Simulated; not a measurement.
Reactions of CH₈BGeN (`BC[NH][GeH3]`).

Program: an electronic-structure code. Geometries: PBE0-D4/def2-TZVP. ΔE: electronic, gas phase. CCSD(T)/CBS is the MP2 limit (def2-TZVPP, def2-QZVPP) plus CCSD(T) − MP2 in def2-TZVPP, frozen cores. This one scheme is used for every species. Functionals use def2-TZVPP. For Br, Ge outer-core shells are correlated without core-valence functions, which leaves a few kJ/mol of doubt a bond. Scalar relativity is left out up to krypton. Each species was taken in one conformer, which may not be the lowest. Close contacts that the SMILES don't draw, and that count in the energies: H···Si 1.62 Å in `C[SiH2]C1[SiH2][SiH2]1`.

```tsv
reaction	CCSD(T)/CBS(def2) (kJ/mol)
`BC[NH][GeH3]` + `OC[SiH2]Br` → `BOC[SiH2]Br` + `C[NH][GeH3]`	?
`BC[NH][GeH3]` + `C[SiH2]C1[SiH2][SiH2]1` → `[GeH3][CH]1[SiH2][SiH2]1` + `BCN[SiH2]C`	-85
`BC[NH][GeH3]` + `OB1CN1` → `BB1CN1` + `OC[NH][GeH3]`	?
`BC[NH][GeH3]` + `C=C=CN` → `BNC=C=C` + `C[NH][GeH3]`	?
`BC[NH][GeH3]` + `BSC(F)[SiH3]` → `BS[CH](F)[GeH3]` + `BCN[SiH3]`	-48
`BC[NH][GeH3]` + `C[SiH2]O` → `B[SiH2]C` + `OC[NH][GeH3]`	167
`BC[NH][GeH3]` + `CS[SiH2]O` → `BO[SiH2]SC` + `C[NH][GeH3]`	-141
`BC[NH][GeH3]` + `O[SiH2]CBr` → `B[SiH2]CBr` + `OC[NH][GeH3]`	168
`BC[NH][GeH3]` + `BN=C` → `BC=NB` + `C[NH][GeH3]`	-13
`BC[NH][GeH3]` + `O[SiH3]` → `BCO[SiH3]` + `[NH2][GeH3]`	8
```

**Question.** Fill in the missing values. (Best estimate.)

**Answer.** Computed: `BC[NH][GeH3]` + `OC[SiH2]Br` → `BOC[SiH2]Br` + `C[NH][GeH3]`: -155.1 kJ/mol; `BC[NH][GeH3]` + `OB1CN1` → `BB1CN1` + `OC[NH][GeH3]`: +147.1 kJ/mol; `BC[NH][GeH3]` + `C=C=CN` → `BNC=C=C` + `C[NH][GeH3]`: -162.0 kJ/mol.

Largest T1 diagnostic: 0.017, for `BC=NB`.

Wall-clock times of runs on species here (6 to 15 atoms): PBE0-D4/def2-TZVPP single point (26 runs), 1 to 6 s each on 2 to 4 threads, plus one NVIDIA H100 GPU for one of the runs; CCSD(T)/def2-TZVPP single point (26 runs), 5.5 s to 18 min each on 2 to 4 threads, plus one NVIDIA H100 GPU for one of the runs. They ran on various AMD EPYC, Arm Neoverse and Intel Xeon processors (where recorded). Some hosts and some GPUs were shared, so the times are rough. The program was a development build.
